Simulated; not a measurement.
`C[S][Ga]([Cl])[Cl]` + `O=C/C=C\O` → `[Cl][Ga-]1([Cl])[O]C=CC=[O+]1` + CH₃SH at 500 K and 1 bar (ligand exchange at a Ga–S bond).

Calculated with an electronic-structure code (gas phase, PBE0-D4/def2-TZVP geometries, no zero-point term in ΔE). CBS: MP2 limit from def2 TZ/QZ plus the TZ coupled-cluster correction, frozen cores. This one scheme is used for every species. For Ga outer-core shells are correlated without core-valence functions, which leaves a few kJ/mol of doubt a bond. Scalar relativity is left out up to krypton. Each species was taken in one conformer, which may not be the lowest.

```csv
species,CCSD(T)/CBS energy (Eh),H − E (kJ/mol),S (J/(mol·K))
`C[S][Ga]([Cl])[Cl]`,-3281.27922,157.5,454.6
`O=C/C=C\O`,-266.88308,210.8,335.2
`[Cl][Ga-]1([Cl])[O]C=CC=[O+]1`,-3109.96110,218.1,481.5
CH₃SH,-438.22835,145.1,283.7
```

H − E and S are ideal-gas, rigid-rotor, harmonic terms from PBE0-D4/def2-TZVP, for one conformer and one mirror image of each species. 1 Eh = 2625.50 kJ/mol, R = 8.31446 J/(mol·K).

Problem. By hand: ΔE, ΔH, ΔS and ΔG.

Solution. ΔE = (-3109.96110) + (-438.22835) − (-3281.27922) − (-266.88308) = -0.02715 Eh = -71.3 kJ/mol. Δ(H − E) = 218.1 + 145.1 − 157.5 − 210.8 = -5.1, so ΔH = -76.4 kJ/mol. ΔS = 481.5 + 283.7 − 454.6 − 335.2 = -24.6 J/(mol·K). ΔG = -76.4 − 500 × (-24.6)/1000 = -64.1 kJ/mol.

Problem. By hand: the equilibrium constant, and the temperature at which ΔG would vanish if ΔH and ΔS stayed fixed.

Solution. log₁₀ K = −ΔG/(RT ln 10) = 6.7. ΔG = 0 at ΔH/ΔS = 3106 K, far beyond where these terms or the molecules hold.

ΔH outweighs TΔS. A doubt of 5 kJ/mol in ΔE shifts log₁₀ K by 0.5 here. Other conformers and mirror images would add mixing entropy, several J/(mol·K) or more a flexible species. Modes under 60 cm⁻¹, often nearly free rotors, make the harmonic entropy too high. These are equilibria of isolated gas molecules and say nothing of rates. Largest T1 diagnostic: 0.018 (customary marks: 0.02 for closed shells, 0.045 for open ones).

Wall-clock times of runs on species here (6 to 11 atoms): PBE0-D4/def2-TZVP relaxation (4 runs), 2.7 to 62 s each on 2 to 4 threads, plus one NVIDIA H100 GPU for one of the runs; PBE0-D4/def2-TZVP vibrational analysis (4 runs), 7.5 s to 3 min each on 2 to 4 threads, plus one NVIDIA H100 GPU for one of the runs. They ran on Arm Neoverse V1 or Intel Xeon 6975P-C (where recorded). Some hosts and some GPUs were shared, so the times are rough. The program was a development build.
